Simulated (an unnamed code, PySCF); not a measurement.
Input for the unnamed code:
Unnamed-code input:
```yaml
crystal:
  periodic: [false, false, false]
  atoms:
    - {symbol: O, position_ang: [1.30260000, -0.68770000, 0.16370000]}
    - {symbol: C, position_ang: [0.54770000, 0.48680000, -0.07300000]}
    - {symbol: C, position_ang: [-0.89320000, 0.05090000, -0.34010000]}
    - {symbol: O, position_ang: [-1.44480000, -0.61330000, 0.76470000]}
    - {symbol: H, position_ang: [2.21430000, -0.44810000, 0.34940000]}
    - {symbol: H, position_ang: [0.57520000, 1.14410000, 0.80610000]}
    - {symbol: H, position_ang: [0.93500000, 1.03380000, -0.94260000]}
    - {symbol: H, position_ang: [-1.51960000, 0.92540000, -0.52550000]}
    - {symbol: H, position_ang: [-0.90580000, -0.59780000, -1.22740000]}
    - {symbol: H, position_ang: [-0.81140000, -1.29420000, 1.02450000]}
basis:
  gaussian:
    orbitals: STO-3G
hamiltonian:
  xc: b3lyp
total_charge: -1
magnetization: {spin_polarized: true, initial_magnetization: 1}
accuracy: high
```

Task: Convert this to an input for PySCF.

Result: Several could match; the one computed here: 
```python
from pyscf import gto, scf, dft

mol = gto.Mole()
mol.atom = '''
    O     1.30260000   -0.68770000    0.16370000
    C     0.54770000    0.48680000   -0.07300000
    C    -0.89320000    0.05090000   -0.34010000
    O    -1.44480000   -0.61330000    0.76470000
    H     2.21430000   -0.44810000    0.34940000
    H     0.57520000    1.14410000    0.80610000
    H     0.93500000    1.03380000   -0.94260000
    H    -1.51960000    0.92540000   -0.52550000
    H    -0.90580000   -0.59780000   -1.22740000
    H    -0.81140000   -1.29420000    1.02450000
'''
mol.basis = 'sto-3g'
mol.charge = -1
mol.spin = 1
mol.verbose = 4
mol.build()

mf = dft.UKS(mol)
mf.xc = 'b3lyp'
mf.grids.atom_grid = (99, 590)
mf.grids.prune = None
mf.kernel()
```

Both were run: the unnamed code gave -226.745741 Eh and PySCF -226.745741 Eh, 0.000 mEh apart.
